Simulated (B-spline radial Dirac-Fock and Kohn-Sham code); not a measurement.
# Binding energies of Th⁺

System: the Th⁺ ion, configuration 1s2 2s2 2p6 3s2 3p6 3d10 4s2 4p6 4d10 4f14 5s2 5p6 5d10 6s2 6p6 6d2 7s1 (an excited configuration); nuclear rms radius 5.7848 fm (A = 232).

The run's input, task.json:

```json
{"items": [{
  "Z": 90,
  "q": 1,
  "cfg": [[1, 0, 2], [2, 0, 2], [2, 1, 6], [3, 0, 2], [3, 1, 6], [3, 2, 10], [4, 0, 2], [4, 1, 6], [4, 2, 10], [4, 3, 14], [5, 0, 2], [5, 1, 6], [5, 2, 10], [6, 0, 2], [6, 1, 6], [6, 2, 2], [7, 0, 1]],
  "A": 232,
  "rrms": 5.7848,
  "do": ["binding"]
}]}
```

Launch: `python xray_run.py task.json out`

The computed values come from a B-spline atomic structure program: multi-electron Dirac-Fock with separately optimised hole states, Breit and Lamb-shift corrections added in first order. Electron correlation is not included. Energies are counted from the vacuum level. Subshells whose hole state is unreliable or did not converge are left out.

All terms are in eV, carry their sign (relaxation lowers the binding energy) and add up to the binding energy; ⟨r⟩ is the mean radius of the orbital in the initial state.

```csv
subshell,−ε (Koopmans),relaxation,Breit,QED,binding energy,⟨r⟩ (bohr)
1s,110441.3,-102.61,-444.44,-236.80,109657.5,0.014
2s,20647.1,-61.35,-54.39,-38.59,20492.8,0.058
2p1/2,19867.4,-67.04,-90.03,-2.58,19707.8,0.048
2p3/2,16430.3,-61.35,-48.90,-4.88,16315.2,0.057
3s,5260.6,-34.44,-10.55,-9.06,5206.6,0.152
3p1/2,4907.6,-35.98,-17.93,-0.86,4852.9,0.143
3p3/2,4111.9,-32.86,-9.01,-1.28,4068.8,0.161
3d3/2,3551.8,-36.50,-7.79,0.67,3508.1,0.139
3d5/2,3389.8,-35.46,-5.08,0.26,3349.5,0.144
4s,1371.7,-15.65,-2.29,-2.36,1351.4,0.331
4p1/2,1212.6,-15.77,-4.06,-0.15,1192.7,0.330
4p3/2,1004.9,-14.14,-1.70,-0.27,988.8,0.365
4d3/2,749.4,-14.36,-1.18,0.21,734.1,0.363
4d5/2,710.7,-13.87,-0.53,0.11,696.4,0.374
4f5/2,374.1,-14.54,0.13,0.19,359.9,0.367
4f7/2,364.4,-14.28,0.41,0.15,350.7,0.372
5s,320.6,-6.20,-0.42,-0.54,313.4,0.702
5p1/2,257.5,-5.94,-0.77,0.00,250.8,0.733
5p3/2,210.1,-5.27,-0.23,-0.03,204.6,0.808
5d3/2,114.2,-4.69,-0.07,0.07,109.5,0.913
5d5/2,107.0,-4.50,0.04,0.05,102.6,0.941
6p1/2,41.67,-1.63,-0.11,0.01,39.93,1.730
6p3/2,33.07,-1.29,-0.02,0.00,31.76,1.941
6d,11.54,-0.46,0.01,0.01,11.10,2.976
7s,11.23,-0.16,-0.01,-0.02,11.05,3.964
```

For the deepest level, K (1s), the Breit terms make up -0.405 % of the binding energy, QED -0.216 % and orbital relaxation -0.094 %.

Spin-orbit splittings: 2p 3392.6 eV, 3p 784.1 eV, 3d 158.6 eV, 4p 203.8 eV, 4d 37.68 eV, 4f 9.24 eV, 5p 46.27 eV, 5d 6.87 eV.
